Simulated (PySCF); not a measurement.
PySCF input:

```python
from pyscf import gto, scf, dft

mol = gto.M(
    atom='''
    Sr   -0.00000000   -0.00000000   -0.40177766
    F     0.00000000    0.00000000    1.69639455
    ''',
    basis='def2-tzvpd',
    ecp='def2-tzvp',
    charge=1,
    spin=0,
    verbose=4,
)

mf = dft.RKS(mol, xc='m062x').density_fit(auxbasis='def2-universal-jkfit')
mf.grids.level = 4
mf.conv_tol = 1e-9
mf.max_cycle = 100
mf.max_memory = 1500
mf.kernel()
if not mf.converged:
    mf = mf.newton()
    mf.kernel(mf.make_rdm1())
mf.analyze()
```

**Question.** Which total energy does the run end on?

**Answer.** -130.34776 Eh (M06-2X/def2-TZVPD).

This state (charge 1, singlet) is run at the relaxed geometry of the species with charge 0 and multiplicity 2.
